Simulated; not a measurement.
`C[Te][Te]C` + `CC(=S)[SiH2]O` → `C[Te]C(C)=S` + `C[Te][SiH2]O`  (redistribution)

Gas-phase electronic energies from the program, PBE0-D4/def2-TZVP geometries. CCSD(T)/CBS adds triple-zeta CCSD(T) − MP2 to the extrapolated MP2 energy (def2 sets, frozen cores). Functionals use def2-TZVPP. Elements past krypton have def2 core potentials. For Te outer-core shells are correlated without core-valence functions, which leaves a few kJ/mol of doubt a bond. Each species was taken in one conformer, which may not be the lowest.

`C[Te][Te]C`:

```xyz
10

C     0.452   -1.276    1.766
Te    0.276    0.863    1.691
Te   -1.588    1.053   -0.221
C    -0.298    1.052   -1.938
H    -0.525   -1.707    1.971
H     0.849   -1.645    0.824
H     1.141   -1.507    2.578
H     0.212    0.095   -2.013
H     0.416    1.867   -1.847
H    -0.934    1.206   -2.810
```

`CC(=S)[SiH2]O`:

```xyz
11

C    -1.620    0.245    0.468
C    -0.176    0.544    0.274
S     0.511    1.942    0.726
Si    0.954   -0.745   -0.537
O     2.469   -0.139   -0.605
H    -2.084    0.014   -0.498
H    -2.153    1.072    0.939
H    -1.733   -0.658    1.079
H     0.422   -1.040   -1.894
H     0.901   -1.989    0.277
H     2.508    0.753   -0.229
```

`C[Te]C(C)=S`:

Z-matrix (Å, degrees):
```
C
Te 1 2.119
H 1 1.087 2 109.8
H 1 1.087 2 109.5 3 122.2
H 1 1.094 2 104.7 3 -119.0
C 2 2.100 1 96.8 3 116.0
S 6 1.617 2 125.3 1 2.0
C 6 1.497 2 111.5 1 -176.7
H 8 1.091 6 110.3 2 -146.1
H 8 1.093 6 112.7 2 -23.3
H 8 1.095 6 108.6 2 96.1
```

`C[Te][SiH2]O`:

Cartesian coordinates in Å:
```
C 0.898 1.575 -0.662
Te 1.626 -0.449 -0.671
Si -0.294 -1.327 0.607
O -1.681 -1.145 -0.270
H 0.844 1.940 0.361
H -0.078 1.605 -1.140
H 1.610 2.168 -1.231
H -0.451 -0.597 1.896
H 0.014 -2.755 0.880
H -2.489 -1.016 0.230
```

```json
{"level": "PBE0-D4", "ΔE (kJ/mol)": "26.7"}
{"level": "MP2/CBS(def2)", "ΔE (kJ/mol)": "22.3"}
```

Task: What does CCSD(T)/CBS give? (Best estimate.)

Result: the program gave: +30.1 kJ/mol. The listed levels differ from it by -3.4, -7.8 kJ/mol.

Largest T1 diagnostic among the species: 0.016.

In def2-TZVPP, CCSD(T) changes the Hartree–Fock value by −29.9 kJ/mol (the triples alone add −5.9 kJ/mol) and MP2 changes it by −37.8 kJ/mol. From PBE to PBE0 (25 % exact exchange), in def2-TZVPP and without D4, ΔE moves by +7.3 kJ/mol.

CCSD(T)/CBS has its own doubt, a few kJ/mol and more with outer-core shells, so smaller differences from it don't rank the levels.

Wall times of runs on species here (10 to 11 atoms): PBE0-D4/def2-TZVPP single point (4 runs), 2.3 to 4.7 s each; PBE0-D4/def2-TZVP relaxation (4 runs), 21 s to 1.8 min each; PBE0-D4/def2-TZVP vibrational analysis (3 runs), 2 to 3.7 min each; CCSD(T)/def2-TZVPP single point (4 runs), 48 s to 6.6 min each. They ran on 4 threads of various AMD EPYC, Arm Neoverse and Intel Xeon processors. The hosts were shared, and the program was a development build.
